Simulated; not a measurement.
All-electron atom: Md33+ in [Xe] 4f12 6p2 (not the ground configuration). All-electron calculation, scalar-relativistic Kohn-Sham, LDA (Slater exchange, Perdew-Wang correlation), spin-unpolarised, spherical densities, point nucleus. Program: a radial shooting solver on a logarithmic mesh with Libxc functionals.

Local quantities along the radius. ELF = 1/(1 + alpha^2) is the electron localisation function; alpha = (tau - tau_W)/tau_unif compares the Pauli kinetic energy density with that of the uniform gas. tau is taken from the large components.

r (bohr),ELF,alpha
0.0006522,1.000,0.01514
0.0007532,1.000,0.01631
0.000863,1.000,0.01760
0.0009887,1.000,0.01911
0.001133,1.000,0.02089
0.001298,0.999,0.02302
0.001487,0.999,0.02560
0.001717,0.999,0.02897
0.001967,0.999,0.03294
0.002254,0.999,0.03794
0.002582,0.998,0.04435
0.002958,0.997,0.05268
0.003389,0.996,0.06372
0.003914,0.994,0.07966
0.004485,0.990,0.1006
0.005138,0.983,0.1302
0.005886,0.971,0.1727
0.006744,0.948,0.2348
0.007726,0.904,0.3265
0.008923,0.819,0.4705
0.01022,0.694,0.6645
0.01171,0.544,0.9150
0.01342,0.417,1.183
0.01537,0.346,1.374
0.01775,0.343,1.383
0.02034,0.407,1.208
0.0233,0.518,0.9641
0.0267,0.637,0.7553
0.03059,0.720,0.6240
0.03505,0.751,0.5760
0.04047,0.721,0.6218
0.04637,0.623,0.7781
0.05312,0.474,1.053
0.06086,0.362,1.329
0.06973,0.357,1.343
0.07989,0.465,1.073
0.09226,0.621,0.7814
0.1057,0.704,0.6492
0.1211,0.686,0.6771
0.1387,0.549,0.9072
0.159,0.362,1.327
0.1836,0.316,1.470
0.2103,0.460,1.083
0.241,0.640,0.7500
0.2761,0.707,0.6433
0.3163,0.658,0.7207
0.3624,0.511,0.9776
0.4185,0.374,1.294
0.4794,0.399,1.228
0.5493,0.528,0.9462
0.6293,0.510,0.9801
0.721,0.229,1.837
0.826,0.090,3.189
0.954,0.132,2.564
1.093,0.275,1.622
1.252,0.297,1.537
1.435,0.144,2.434
1.644,0.028,5.867
1.883,0.002,20.52
2.175,0.000,116.9

On this mesh the ELF has minima near r = 0.018, 0.070, 0.18, 0.42, 0.83 bohr, which separate the shells, and maxima near 0.035 (0.75), 0.11 (0.70), 0.28 (0.71), 0.55 (0.53), 1.3 (0.30).

Run time: the calculation behind this took 0.15 s of wall time on one thread (processor not recorded).
